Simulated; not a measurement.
Reactions of AlBH5NSe (`B[NH][AlH][SeH]`).

Isolated molecules relaxed with PBE0-D4/def2-TZVP; ΔE leaves out vibrations. CCSD(T)/CBS is the MP2 limit (def2-TZVPP, def2-QZVPP) plus CCSD(T) − MP2 in def2-TZVPP, frozen cores. This one scheme is used for every species. Functionals use def2-TZVPP. Elements past krypton have def2 core potentials. For Br, Ga, Se, Sn outer-core shells are correlated without core-valence functions, which leaves a few kJ/mol of doubt a bond. Scalar relativity is left out up to krypton. One conformer a species, not always the lowest.

```csv
reaction,PBE0-D4 (eV),PBE-D4 (eV),ωB97M-V (eV)
`B[NH][AlH][SeH]` + H₂ → `[AlH2][SeH]` + `BN`,0.53,0.54,0.58
`B[NH][AlH][SeH]` + `[Cl][SnH2][Cl]` → `[Cl][SnH]([Cl])[SeH]` + `B[NH][AlH2]`,0.48,0.44,0.48
`B[NH][AlH][SeH]` + `[SiH3]C=S` → `S=C[SiH2][SeH]` + `B[NH][AlH2]`,0.61,0.59,0.62
`B[NH][AlH][SeH]` + CH₃OH → `C[O][AlH][SeH]` + `BN`,-0.60,-0.62,-0.62
`B[NH][AlH][SeH]` + `[AlH2][NH][SiH3]` → `[SiH3][NH][AlH][SeH]` + `B[NH][AlH2]`,-0.01,0.00,0.00
`B[NH][AlH][SeH]` + H–F → `[F][AlH][SeH]` + `BN`,-1.09,-1.12,-1.14
`B[NH][AlH][SeH]` + `OC[SiH2]Br` → `BOC[SiH2]Br` + `[NH2][AlH][SeH]`,-0.15,-0.15,-0.18
`B[NH][AlH][SeH]` + `CCO` → `BOCC` + `[NH2][AlH][SeH]`,-0.20,-0.22,-0.23
`B[NH][AlH][SeH]` + `[OH][GaH2]` → `B[O][GaH2]` + `[NH2][AlH][SeH]`,-0.04,-0.01,-0.06
`B[NH][AlH][SeH]` + `OPO` → `OP(O)[SeH]` + `B[NH][AlH2]`,0.96,0.86,0.98
```

**Question.** Give the CCSD(T)/CBS values in the same order. (Estimate.)

**Answer.** Computed: 0.62, 0.44, 0.64, -0.59, -0.01, -1.09, -0.19, -0.23, -0.03, 1.03 eV.

Largest T1 diagnostic: 0.016, for `B[O][GaH2]`.

Wall times of runs on species here (2 to 11 atoms): PBE-D4/def2-TZVPP single point (24 runs), 0.1 to 3.4 s each; B97M-V/def2-TZVPP single point (20 runs), 0.15 to 13 s each; MP2/def2-QZVPP single point (19 runs), 6 to 24 s each; PBE0-D4/def2-TZVP vibrational analysis (20 runs), 0.15 s to 1.9 min each. They ran on 2 to 4 threads of various AMD EPYC, Arm Neoverse and Intel Xeon processors (where recorded). Some hosts were shared, and the program was a development build.
